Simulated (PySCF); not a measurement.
This singlet lies 0.57 eV below the relaxed triplet at the level frozen-core CCSD(T)/aug-cc-pVTZ.

B3LYP has the VWN-RPA correlation part, as in Gaussian. 

Cartesian coordinates (Å):
SMILES: [CH](=O)[AlH-]
```xyz
5

O     -1.7261    -0.6279    -0.4443
C     -0.6223    -0.3488    -0.0522
Al     1.1587    -0.2606     0.7783
H     -0.4839     0.8399     0.3816
H      1.6737     0.3974    -0.6635
```
Charge -1, spin multiplicity 1.

What is the computed total energy and HOMO (B3LYP-D3(BJ)/def2-TZVPD run with PySCF 2.14.0)?


```json
{
 "total_energy": "-357.0204 Ha",
 "HOMO": "-0.25 eV"
}
```
